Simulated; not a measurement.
Computed with an electronic-structure code on PBE0-D4/def2-TZVP structures; ΔE is electronic, products minus reactants. CCSD(T)/CBS is the MP2 limit (def2-TZVPP, def2-QZVPP) plus CCSD(T) − MP2 in def2-TZVPP, frozen cores. This one scheme is used for every species. Functionals use def2-TZVPP. Scalar relativity is left out up to krypton. One conformer a species, not always the lowest.

Reaction (ligand exchange at a Zn–O bond): `C[O][Zn][O][SiH3]` + HCl → `[SiH3][O][Zn][Cl]` + CH₃OH

```
            species  r2SCANh-D4 energy (Eh)
`C[O][Zn][O][SiH3]`             -2261.03314
                HCl              -460.78460
`[SiH3][O][Zn][Cl]`             -2606.15739
              CH₃OH              -115.70021
```

Problem. Work out ΔE.

Solution. ΔE = (-2606.15739) + (-115.70021) − (-2261.03314) − (-460.78460) = -0.03986 Eh = -1.08 eV. CCSD(T)/CBS gives -1.09 eV.

Largest T1 diagnostic among the species: 0.016.

From PBE to PBE0 (25 % exact exchange), in def2-TZVPP and without D4, ΔE moves by −0.11 eV. Leaving LDA and LC-ωPBE aside and taking each functional with its dispersion term where it has one, the values, not all of them listed here, spread over 0.22 eV, from BHLYP-D4 to BLYP-D4. LDA lies +0.05 eV from PBE without D4. At CCSD(T), def2-SVP lies +0.15 eV from the extrapolated value and def2-TZVPP +0.07 eV.

Wall times of runs on species here (2 to 11 atoms): CCSD(T)/def2-SVP single point (2 runs), 0.1 to 0.55 s each on 2 threads; PBE0-D4/def2-TZVP vibrational analysis (4 runs), 1.5 to 87 s each on 2 to 4 threads, plus one NVIDIA H100 GPU for one of the runs. They ran on AMD EPYC 7R13 or Arm Neoverse V1 (where recorded). Some hosts and some GPUs were shared with other jobs. The program was a development build.
